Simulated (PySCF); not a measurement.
Electron correlation in Th⁷⁴⁺ (thorium, charge +74)

[Ne] 3s2 3p4, high-spin 3P determinant. Computed with PySCF 2.14 in an uncontracted even-tempered set (16 s from 24 bohr⁻², ratio 2.5; 10 p from 31 bohr⁻², ratio 2.5; 4 d from 120 bohr⁻², ratio 2.7; 4 f from 190 bohr⁻², ratio 2.7), with no relativity, point nucleus. Frozen: 1s2; 14 electrons correlated; the 17 highest virtual orbitals of each spin left out.

```tsv
level	correlation energy (mhartree)
CCSD	-604.05
(T)	-0.75
CCSD(T)	-604.80
```

Diagnostics: T1 = 0.00038, D1 = 0.0019, largest double amplitude 0.017.

Task: Is a single reference adequate?

Result: Yes, within this model without spin-orbit coupling: T1 lies below 0.03 and no double amplitude reaches 0.07.

At this charge a non-relativistic calculation is a model, useful for the Z dependence of the correlation energy.

Spin-orbit coupling is strong in this species, so the high-spin LS determinant is a model state.
